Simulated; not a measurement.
Reactions of C₂H₇NSi, SMILES `NC=C[SiH3]`.

Isolated molecules relaxed with PBE0-D4/def2-TZVP; ΔE leaves out vibrations. CBS: MP2 limit from def2 TZ/QZ plus the TZ coupled-cluster correction, frozen cores. This one scheme is used for every species. Double bonds are as drawn, so ΔE can hold a change between cis and trans. Functionals use def2-TZVPP. def2 core potentials past Kr. For Br, I outer-core shells are correlated without core-valence functions, which leaves a few kJ/mol of doubt a bond. Scalar relativity is left out up to krypton. One conformer a species, not always the lowest.

```json
{"reaction": "`N/C=C/[SiH3]` + HBr → `[SiH3]/C=C/Br` + NH₃", "ωB97M-V (eV)": "0.21", "PBE0-D4 (eV)": "0.24", "CCSD/CBS(def2) (eV)": "0.13", "CCSD(T)/CBS(def2) (eV)": "0.11"}
{"reaction": "`N/C=C/[SiH3]` + HCl → `[SiH3]/C=C/Cl` + NH₃", "ωB97M-V (eV)": "0.23", "PBE0-D4 (eV)": "0.27", "CCSD/CBS(def2) (eV)": "0.19", "CCSD(T)/CBS(def2) (eV)": "0.17"}
{"reaction": "`N/C=C/[SiH3]` + NH₃ → `N/C=C\\N` + SiH₄", "ωB97M-V (eV)": "0.71", "PBE0-D4 (eV)": "0.70", "CCSD/CBS(def2) (eV)": "0.72", "CCSD(T)/CBS(def2) (eV)": "0.72"}
{"reaction": "`N/C=C/[SiH3]` + `Br/C=C/I` → `N/C=C\\[SiH2]I` + `C=CBr`", "ωB97M-V (eV)": "-1.49", "PBE0-D4 (eV)": "-1.51", "CCSD/CBS(def2) (eV)": "-1.48", "CCSD(T)/CBS(def2) (eV)": "-1.46"}
```

Largest T1 diagnostic: 0.012, for `N/C=C/[SiH3]`.

Wall times of runs on species here (2 to 11 atoms): PBE0-D4/def2-TZVPP single point (11 runs), 0.2 to 4.7 s each; CCSD(T)/def2-TZVPP single point (11 runs), 0.25 s to 7.1 min each. They ran on 2 to 4 threads of various AMD EPYC, Arm Neoverse and Intel Xeon processors (where recorded). Some hosts were shared, and the program was a development build.
